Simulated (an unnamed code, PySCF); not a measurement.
B(H)3(PH3) (BH₆P), SMILES B.P (of its parts, which are bonded in the computed structure), neutral, multiplicity 1. Atoms are numbered in the order given.

```xyz
8

B      0.0000     0.0000     1.3790
H     -1.0142     0.5855     1.6651
H      0.0000    -1.1711     1.6651
H      1.0142     0.5855     1.6651
P      0.0000     0.0000    -0.5507
H     -1.0758    -0.6211    -1.2100
H      1.0758    -0.6211    -1.2100
H      0.0000     1.2422    -1.2100
```
Charge 0, spin multiplicity 1.

Coordinates come from a B3LYP-D3(BJ)/def2-TZVP optimisation. The isomer is the one that the SMILES or the coordinates give; other isomers of the formula were not compared.

Vertical ionisation energy (IE) and electron affinity (EA) in eV. Rows of orbital energies are one-electron estimates. Where ΔSCF, EOM or ADC give a negative EA the extra electron is unbound and the value depends on the basis.

```tsv
level	IE	EA
−ε(HOMO), −ε(LUMO), CAM-B3LYP/def2-TZVPD (PySCF)	10.04	-0.37
−ε(HOMO), −ε(LUMO), PBE/def2-TZVPD (PySCF)	7.30	0.85
ΔSCF, CAM-B3LYP/def2-TZVPD (unnamed code), final states of multiplicity 2 and 2	11.12	-0.92
ΔSCF, PBE/def2-TZVPD (unnamed code), final states of multiplicity 2 and 2	10.79	-0.75
```

**Question.** What vertical singlet–triplet gap does ΔSCF give with CAM-B3LYP/def2-TZVPD (unnamed code) and with PBE/def2-TZVPD (unnamed code)? (An estimate is asked for; the answer gives what the named calculation found.)

**Answer.** 7.41 and 7.03 eV (triplet above singlet where positive).
